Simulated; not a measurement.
Isolated molecules relaxed with PBE0-D4/def2-TZVP; ΔE leaves out vibrations. CCSD(T)/CBS adds triple-zeta CCSD(T) − MP2 to the extrapolated MP2 energy (def2 sets, frozen cores). DFT in def2-TZVPP. B3LYP here is the variant with VWN-RPA as its local correlation; programs differ in this. def2 core potentials past Kr. For I outer-core shells are correlated without core-valence functions, which leaves a few kJ/mol of doubt a bond. Scalar relativity is left out up to krypton. Each species was taken in one conformer, which may not be the lowest.

Consider the formal exchange of groups at a Zn–C bond: `[CH3][Zn-]1[O]C(C(F)(F)F)=CC(C(F)(F)F)=[O+]1` + `OI` → `[OH][Zn-]1[O]C(C(F)(F)F)=CC(C(F)(F)F)=[O+]1` + `CI`.

CCSD(T)/CBS gives -34.6 kcal/mol.

Task: Another level gave -34.5 kcal/mol. Which?
A. B3LYP-D4/def2-TZVPP
B. CCSD(T)/def2-TZVPP
C. revPBE/def2-TZVPP
D. PBE0/def2-TZVPP

Result: B. CCSD(T)/def2-TZVPP -34.5, PBE0 -32.0, B3LYP-D4 -30.9, revPBE -29.0 kcal/mol.

Largest T1 diagnostic among the species: 0.016.

From BLYP to BHLYP (50 % exact exchange), in def2-TZVPP and without D4, ΔE moves by −5.8 kcal/mol. Leaving LDA and LC-ωPBE aside and taking each functional with its dispersion term where it has one, the values, not all of them listed here, spread over 6.9 kcal/mol, from PBE-QIDH to BLYP-D4.

Wall-clock times of runs on species here (3 to 19 atoms): BLYP-D4/def2-TZVPP single point (4 runs), 0.4 to 3.3 s each on 4 to 11 threads, plus one NVIDIA H100 GPU for 2 of the runs; PBE0-D4/def2-TZVP relaxation (4 runs), 2.6 to 65 s each on 4 to 11 threads, plus one NVIDIA H100 GPU for 2 of the runs. They ran on AMD EPYC 7R13 or Arm Neoverse V1. The hosts were shared, and the program was a development build.
